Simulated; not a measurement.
Ideal-gas functions of CH₅GeNSi (`[GeH3][C]1=N[SiH2]1`) at 298.15 K and 1 bar, from a frequency run at PBE0-D4/def2-TZVP.

Molar mass 131.75 g/mol, point group Cs (symmetry number 1), electronic degeneracy 1, moments of inertia 33.134, 349.373, 369.894 u Å². Harmonic wavenumbers (cm⁻¹, unscaled): 81, 173, 215, 329, 536, 538, 563, 606, 667, 722, 808, 871, 875, 950, 992, 1614, 2160, 2172, 2175, 2268, 2289.

Use S(trans) = R[1.5 ln M + 2.5 ln T − 1.1517]; rotational temperatures θ = 24.2544 K / I; S(rot) = R[ln(√π/σ · √(T³/θAθBθC)) + 1.5]; for each mode x = 1.438777 ν̃/T, S = R[x/(eˣ − 1) − ln(1 − e⁻ˣ)] and H = RT x/(eˣ − 1); 1 cm⁻¹ = 0.0119627 kJ/mol; R = 8.31446 J/(mol·K).

Question: By hand: the entropy, in J/(mol·K).

Answer: Translation 169.7. Rotation: θ = 0.732, 0.0694, 0.0656 K, giving 112.0. Vibration, mode by mode: 16.18, 10.05, 8.37, 5.29, 2.40, 2.38, 2.17, 1.84, 1.45, 1.18, 0.84, 0.66, 0.65, 0.48, 0.40, 0.03, 0.00, 0.00, 0.00, 0.00, 0.00, in all 54.4. Electronic 0.0. Sum 336.1 J/(mol·K).

Question: By hand: H − E and G − E in kJ/mol, counted from the electronic energy.

Answer: Zero-point energy ½ × 21604 × 0.0119627 = 129.2; thermal vibration 9.3; translation, rotation and pV give 4 RT = 9.9. H − E = 148.4 kJ/mol, and G − E = 148.4 − 298.15 × 336.1/1000 = 48.2 kJ/mol.

Vibration gives 16 % of the entropy, 16.2 J/(mol·K) of it from the mode under 150 cm⁻¹: soft modes count most, and the harmonic formula is weakest for them.

Wall times of runs on this molecule (9 atoms): PBE0-D4/def2-TZVP relaxation, 44 s; PBE0-D4/def2-TZVP vibrational analysis, 2.6 min. They ran on 4 threads (processor not recorded). The program was a development build.
